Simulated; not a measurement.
A set of 12 reactions (substitution), with CCSD(T)/CBS values in kJ/mol:

| reaction | ΔE |
| --- | --- |
| `C=C(C)CCC` + `S[Si]Cl` → `CS[Si]Cl` + `C=C(C)CC` | 15.0 |
| `BC([SiH3])S[SiH3]` + NH₃ → `NC([SiH3])S[SiH3]` + BH₃ | 100.8 |
| `C[SiH2]OCO` + `C[NH][AlH][F]` → `C[N](C)[AlH][F]` + `OCO[SiH3]` | 85.5 |
| `BC([SiH3])Cl` + `[SiH3]S` → `BC([SiH3])S[SiH3]` + HCl | -19.4 |
| `C=CC1(C=C)CC1` + `BN[SiH2][SiH3]` → `BN(C=C)[SiH2][SiH3]` + `C=CC1CC1` | 15.4 |
| `C[O][GeH2][I]` + `BS` → `BSC` + `[OH][GeH2][I]` | -57.6 |
| `BC(F)Cl` + HI → `BC(Cl)I` + H–F | -63.3 |
| `F/C=C/Br` + `O[SiH3]` → `[SiH3]O/C=C\Br` + H–F | -22.1 |
| `CCCCBr` + `C=CC(=O)O` → `C=CC(=O)OCCCC` + HBr | 25.0 |
| `FC(F)(F)CI` + `C[SeH]` → `C[Se]C(F)(F)F` + `CI` | 22.2 |
| `FCNC[SiH3]` + `C#CO` → `C#COC[SiH3]` + `NCF` | 18.4 |
| `[CH3][SnH]([F])[NH]C(C)(C)C` + `O[Si]Cl` → `CC(C)(C)O[Si]Cl` + `[CH3][SnH]([NH2])[F]` | 5.6 |

Calculated with an electronic-structure code (gas phase, PBE0-D4/def2-TZVP geometries, no zero-point term in ΔE). CCSD(T)/CBS is the MP2 limit (def2-TZVPP, def2-QZVPP) plus CCSD(T) − MP2 in def2-TZVPP, frozen cores. This one scheme is used for every species. Double bonds are as drawn, so ΔE can hold a change between cis and trans. Functionals use def2-TZVPP. B3LYP here is the variant with VWN-RPA as its local correlation; programs differ in this. def2 core potentials past Kr. For Br, Ge, I, Se, Sn outer-core shells are correlated without core-valence functions, which leaves a few kJ/mol of doubt a bond. Scalar relativity is left out up to krypton. Each species was taken in one conformer, which may not be the lowest. Close contacts that the SMILES don't draw, and that count in the energies: Cl···B 2.15 Å in `BC(F)Cl`; I···B 2.47 Å in `BC(Cl)I`.

**Question.** Give the mean, mean absolute and largest difference (level minus CCSD(T)/CBS, kJ/mol) for: PBE-D4, r2SCAN-D4, B3LYP-D4, ωB97X-V, PBE, r2SCAN, PBE0, B3LYP, HF/def2-TZVPP, MP2/def2-TZVPP, CCSD/def2-TZVPP, MP2/def2-QZVPP, HF/CBS(def2), CCSD/CBS(def2). (Estimate.)

**Answer.** Computed: 
| level | mean | mean absolute | largest |
| --- | --- | --- | --- |
| PBE-D4 | -1.9 | 5.9 | 17.2 |
| r2SCAN-D4 | 0.1 | 6.2 | 24.8 |
| B3LYP-D4 | -1.7 | 7.1 | 21.6 |
| ωB97X-V | 1.8 | 6.8 | 31.4 |
| PBE | 0.2 | 7.7 | 23.8 |
| r2SCAN | 0.7 | 6.6 | 26.1 |
| PBE0 | 1.6 | 5.6 | 23.1 |
| B3LYP | 1.7 | 9.5 | 32.7 |
| HF/def2-TZVPP | 5.4 | 13.3 | 46.3 |
| MP2/def2-TZVPP | -0.9 | 2.2 | -7.6 |
| CCSD/def2-TZVPP | 2.5 | 4.6 | 17.6 |
| MP2/def2-QZVPP | -1.5 | 3.7 | -15.0 |
| HF/CBS(def2) | 5.1 | 13.2 | 44.9 |
| CCSD/CBS(def2) | 1.6 | 1.9 | 5.6 |

The largest T1 diagnostic in the set is 0.015, for `C=CC(=O)O` (customary mark 0.02).

CCSD(T)/CBS is a level of theory with its own doubt, and the functionals carry their triple-zeta basis error, so these figures describe this set and don't rank the functionals.

Wall-clock times of runs on species here (2 to 22 atoms): PBE-D4/def2-TZVPP single point (46 runs), 0.2 to 13 s each on 2 to 6 threads, plus one NVIDIA H100 GPU for 8 of the runs; B3LYP-D4/def2-TZVPP single point (46 runs), 0.25 to 14 s each on 2 to 6 threads, plus one NVIDIA H100 GPU for 8 of the runs; MP2/def2-QZVPP single point (34 runs), 4.3 to 59 s each on 2 to 6 threads, plus one NVIDIA H100 GPU for 8 of the runs; PBE0-D4/def2-TZVP vibrational analysis (38 runs), 1.2 s to 6.8 min each on 2 to 4 threads, plus one NVIDIA H100 GPU for 3 of the runs. They ran on various AMD EPYC, Arm Neoverse and Intel Xeon processors (where recorded). Some hosts and some GPUs were shared, and the program was a development build.
